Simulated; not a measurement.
A search over several starts for the lowest SCF solution of Fe(PH3)2(CO)3 (C₃H₆FeO₃P₂) at the given spin, in a small basis.

```yaml
crystal:
  periodic: [false, false, false]
  atoms:
    - {symbol: Fe, position_ang: [0.001026, 0.003104, -0.001330]}
    - {symbol: P, position_ang: [-0.002237, -0.004645, 2.170825]}
    - {symbol: H, position_ang: [0.704909, 1.006343, 2.879694]}
    - {symbol: H, position_ang: [0.519969, -1.129019, 2.869132]}
    - {symbol: H, position_ang: [-1.236549, 0.098705, 2.871130]}
    - {symbol: P, position_ang: [-0.004685, 0.002575, -2.173147]}
    - {symbol: H, position_ang: [0.639854, -1.053325, -2.876190]}
    - {symbol: H, position_ang: [0.583007, 1.089406, -2.878847]}
    - {symbol: H, position_ang: [-1.243921, -0.031281, -2.871530]}
    - {symbol: C, position_ang: [1.768086, -0.008632, -0.001130]}
    - {symbol: O, position_ang: [2.930201, -0.017528, -0.000932]}
    - {symbol: C, position_ang: [-0.866330, 1.543095, 0.003748]}
    - {symbol: O, position_ang: [-1.436816, 2.555589, 0.009774]}
    - {symbol: C, position_ang: [-0.888262, -1.523567, -0.001672]}
    - {symbol: O, position_ang: [-1.468264, -2.530821, 0.000473]}
basis:
  gaussian: {orbitals: def2-SVP}
magnetization: {spin_polarized: true, initial_magnetization: 0}
hamiltonian: {xc: pbe0, dispersion: d4}
output: {orbitals: {seedname: orbitals}}
```

```sh
$ dft run in.yaml --threads 4 --pin off --events-out ev --progress --plain --max-ram 8704MiB
```

It prints (some lines left out):

```
Functional definition: PBE0
1785 factors; integrals over basis functions are off by at most 1.3e-3 eV
mean field evaluation 1: about -62252.3428 eV, gradient 8.6e1 eV
mean field evaluation 2: about -61858.9250 eV, gradient 2.3e2 eV
mean field evaluation 4: about -62225.0343 eV, gradient 1.3e2 eV
mean field evaluation 8: about -62274.9114 eV, gradient 4.2e-2 eV
mean field -62274.91143768 eV, -2288.5607838835 hartree, gradient 2.6e-5 eV, S^2 0.000000; 0 other end points of the search recorded, 0 dependent functions left out
reference -62274.91147050 eV, -2288.5607850897 hartree; 52, 52 occupied and 129, 129 virtual orbitals, 1785 factors
Total energy: -62275.42085968 eV, -2288.5795047969 hartree
```

Run time 17 s (4 threads of Arm Neoverse N1 on a shared host), peak host memory 0.91 GiB.
